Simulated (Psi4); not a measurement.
BiI$_{3}$, singlet, geometry from GFN2-xTB (such geometries of metal compounds can be far from the true shape) (core potentials on Bi, I).

Psi4 was given this input:
```
memory 2 GB

molecule {
0 1
Bi   -0.00303733   -0.01332568    0.92117636
I     0.41268267   -2.36086336   -0.51376290
I     1.84681524    1.54675341   -0.45250688
I    -2.25474133    0.83497847   -0.47632715
}

set {
  basis def2-svp
}

energy('cam-b3lyp')
print_variables()
```

### Question
What total energy does CAM-B3LYP/def2-SVP in Psi4 give?

### Answer
-1107.8386 Eh

### Question
Estimate the dipole moment that CAM-B3LYP/def2-SVP returns for this input.

### Answer
3.02 D

### Question
Give the nuclear repulsion energy at the level CAM-B3LYP/def2-SVP.

### Answer
566.3944 Eh
